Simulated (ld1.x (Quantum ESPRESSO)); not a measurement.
**Scattering properties, ultrasoft potential for mendelevium**

| Item | Value |
| --- | --- |
| Element | Md |
| Generator | ld1.x (Quantum ESPRESSO) 7.5 |
| Type | ultrasoft |
| Functional | PBE |
| Relativity | scalar-relativistic |
| Frozen core | [Xe] 4f14 5d10 |
| Valence charge | 23 |
| Reference configuration | 5f13 6s2 6p6 6d0 7s2 7p0 |
| Partial waves | 6s (bound): rcut 1.95, rcutus 2.50 bohr; 7s (bound): rcut 1.95, rcutus 2.50 bohr; 6p (bound): rcut 2.10, rcutus 2.45 bohr; 7p (bound, empty): rcut 2.10, rcutus 2.45 bohr; 6d (bound, empty): rcut 3.00, rcutus 3.20 bohr; 6d channel at 5.15 Ry: rcut 3.00, rcutus 3.20 bohr; 5f (bound): rcut 0.70, rcutus 0.95 bohr; 5f channel at 0.3 Ry: rcut 0.70, rcutus 0.95 bohr |
| Local potential | all-electron potential smoothed inside 2.45 bohr (lloc = -1) |
| Core correction | a·sin(br)/r model core inside 0.75 bohr |
| Augmentation charge | built from norm-conserving waves at rcut, not smoothed further |

The phase is arctan(r·u′/u) with u = r·R(r), unwrapped; energies in Ry, scanned from -7 to 5 Ry. A pole is an energy at which the radial function vanishes at the test radius. The pseudo phase is shifted by a multiple of π to meet the all-electron one at the reference energy, and phase errors are pseudo minus all-electron; the curves can meet again beyond the range given. Levels narrower than the energy grid can be missing from the lists of poles.

Problem. For each channel, where are the poles, and over which energies does the pseudopotential scatter like the atom?

Solution.

```tsv
channel	radius (bohr)	reference energy (Ry)	poles, all-electron	poles, pseudo	unbroken range about the reference energy with phases within 0.05 rad	phase error 1 Ry above the reference energy (rad)
s	3.50	-0.30	0.82	-4.69, 1.48	not even at the reference energy	+0.141
p	3.50	-0.06	-1.82, 2.18	-1.95, -0.42, -0.26, 3.95	-0.2 to 0.0	+0.561
d	3.50	-0.03	0.52, 4.28	0.41, 4.26	not even at the reference energy	-0.024
f	3.50	-0.40	-0.38, 2.76	-0.52, 2.65	not even at the reference energy	-0.050
```

A Bessel basis up to 400 Ry misses an occupied level by 0.14 Ry, so cutoffs and ghosts were not judged. Its overlap operator is not positive definite in a basis up to 400 Ry (lowest eigenvalue s -0.09, p -31.58), so the file is unfit for use: the generalised eigenproblem breaks down once the basis is large enough, and its test numbers describe a broken file. The potential misses its own reference levels by up to 2.0 eV, so it is not fit for use.

Phases in the f channel:

```
E (Ry)  all-electron  pseudo
 -7.00         1.467   1.466
 -6.48         1.463   1.463
 -5.96         1.459   1.458
 -5.44         1.454   1.454
 -4.92         1.449   1.448
 -4.40         1.442   1.442
 -3.88         1.435   1.434
 -3.36         1.426   1.425
 -2.84         1.416   1.415
 -2.32         1.403   1.401
 -1.80         1.385   1.383
 -1.28         1.361   1.357
 -0.76         1.318   1.303
 -0.24        -1.817  -1.847
  0.28        -1.946  -1.970
  0.80        -2.230  -2.320
  1.32        -3.546  -3.805
  1.84        -4.428  -4.482
  2.36        -4.633  -4.656
  2.88        -4.732  -4.749
  3.40        -4.814  -4.833
  3.92        -4.929  -4.964
  4.44        -5.276  -5.435
  4.96        -7.094  -7.248
```

Timing: the calculation behind this took 3.3 s of wall time on one thread (processor not recorded).
